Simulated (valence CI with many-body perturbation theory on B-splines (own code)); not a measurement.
**Db⁷²⁺: E2, M1 decay**

Level of theory: configuration interaction combined with many-body perturbation theory (CI+MBPT): five valence electrons over a frozen Dirac-Fock core [Ar] 3d10, radial functions for each j: 11 s, 11 p, 10 d, 8 f, 5 g, 2 h, with the one-electron correlation potential Σ1 (screened to all orders), the two-electron term Σ2, the three-electron term Σ3, Breit, model QED; selected single and double excitations, second order for the rest, scaled by the run's own slope (own B-spline code, finite nucleus).

The last digits are not significant, and no measured levels were compared; by estimate large intervals hold to a few tenths of a per cent, small ones and those within an open d or f shell to about a per cent. Among the levels kept, up to 2200 cm⁻¹ of a level comes from second order outside the variational space, and about a tenth of that is noise between levels of different J, which matters for small intervals.

Lines 1 to 26 of 26 in falling wavelength, among levels below 134.12 Ry, chosen from the decays that carry over 1 % of a level's rate. Wavelengths and rates use the calculated energies. Electric multipoles are in the length gauge, E1 and E2 with the static RPA response of the core. Weak lines are less certain than strong ones. Lines between different terms over intervals too small for the method are left out, as are lines whose strength nearly cancels. The highest levels of a list are the least certain.

Levels are named by their leading jj configuration (3d3/2^4 stands for four electrons in 3d with j = 3/2), which in mixed levels can hold well under half, so a name can repeat and another be missing. Letters in brackets count levels of one name in rising energy.

```csv
λ vac (Å),Upper,Lower,Type,A (s⁻¹),Branch %
100.1,(4s^2 4p1/2 4p3/2 4d5/2) J=9/2,(4s^2 4p1/2 4p3/2 4d3/2) J=7/2,M1,1.09e+07,2.1
19.88,(4s^2 4p1/2 4p3/2 4d5/2) J=7/2 [a],(4s^2 4p1/2^2 4d5/2) J=5/2,M1,1.28e+09,27.0
19.58,(4s^2 4p1/2 4p3/2 4d5/2) J=9/2,(4s^2 4p1/2^2 4d5/2) J=5/2,E2,2.42e+08,47.4
19.48,(4s^2 4p1/2 4p3/2 4d3/2) J=5/2 [a],(4s^2 4p1/2^2 4d3/2) J=3/2,M1,6.93e+08,1.4
19.45,(4s^2 4p3/2^2 4d5/2) J=5/2 [a],(4s^2 4p1/2 4p3/2 4d5/2) J=3/2 [b],M1,8.06e+08,2.5
19.42,(4s^2 4p1/2 4p3/2 4d3/2) J=1/2 [a],(4s^2 4p1/2^2 4d3/2) J=3/2,M1,1.40e+09,3.0
19.41,(4s^2 4p1/2 4p3/2^2) J=3/2,(4s^2 4p1/2^2 4p3/2) J=3/2,M1,2.21e+09,94.1
19.41,(4s^2 4p1/2 4p3/2^2) J=3/2,(4s^2 4p1/2^2 4p3/2) J=3/2,E2,1.33e+08,5.7
19.39,(4s^2 4p3/2^3) J=3/2,(4s^2 4p1/2 4p3/2^2) J=1/2,M1,5.39e+08,2.3
19.20,(4s^2 4p1/2 4p3/2 4d3/2) J=7/2,(4s^2 4p1/2^2 4d3/2) J=3/2,E2,2.79e+08,2.2
19.17,(4s^2 4p1/2 4p3/2^2) J=5/2,(4s^2 4p1/2^2 4p3/2) J=3/2,E2,4.42e+08,13.1
19.17,(4s^2 4p1/2 4p3/2^2) J=5/2,(4s^2 4p1/2^2 4p3/2) J=3/2,M1,3.68e+08,10.9
19.04,(4s^2 4p3/2^3) J=3/2,(4s^2 4p1/2 4p3/2^2) J=5/2,E2,7.00e+08,2.9
19.04,(4s^2 4p3/2^3) J=3/2,(4s^2 4p1/2 4p3/2^2) J=5/2,M1,5.74e+08,2.4
18.83,(4s^2 4p1/2 4p3/2^2) J=1/2,(4s^2 4p1/2^2 4p3/2) J=3/2,M1,1.17e+09,76.0
18.83,(4s^2 4p1/2 4p3/2^2) J=1/2,(4s^2 4p1/2^2 4p3/2) J=3/2,E2,3.68e+08,23.9
18.81,(4s^2 4p3/2^3) J=3/2,(4s^2 4p1/2 4p3/2^2) J=3/2,M1,2.28e+09,9.5
18.65,(4s^2 4p3/2^2 4d5/2) J=5/2 [a],(4s^2 4p1/2 4p3/2 4d5/2) J=9/2,E2,3.53e+08,1.1
18.38,(4s^2 4p3/2^2 4d5/2) J=5/2 [a],(4s^2 4p1/2 4p3/2 4d5/2) J=7/2 [a],M1,1.23e+09,3.8
11.30,(4s 4p1/2^2 4p3/2 4d3/2) J=5/2 [a],(4s^2 4p1/2^2 4p3/2) J=3/2,E2,2.01e+09,1.1
11.29,(4s 4p1/2^2 4d3/2 4f5/2) J=9/2,(4s^2 4p1/2^2 4f5/2) J=5/2,E2,3.50e+09,1.4
11.20,(4s 4p1/2^2 4p3/2 4d3/2) J=7/2,(4s^2 4p1/2^2 4p3/2) J=3/2,E2,3.71e+09,2.1
11.18,(4s 4p1/2^2 4d3/2^2) J=5/2,(4s^2 4p1/2^2 4d3/2) J=3/2,E2,7.10e+09,2.7
11.05,(4s 4p1/2^2 4d3/2^2) J=1/2,(4s^2 4p1/2^2 4d3/2) J=3/2,E2,5.19e+09,1.9
9.553,(4s^2 4p3/2^3) J=3/2,(4s^2 4p1/2^2 4p3/2) J=3/2,E2,4.14e+08,1.7
9.136,(4s^2 4p1/2 4p3/2 4f5/2) J=1/2,(4s^2 4p1/2^2 4p3/2) J=3/2,E2,1.38e+10,1.2
```

Time and hardware: the calculation behind this took 5.2 min of wall time on one thread of Intel Xeon Platinum 8488C (Sapphire Rapids). The host was shared with other jobs, which can slow a run.
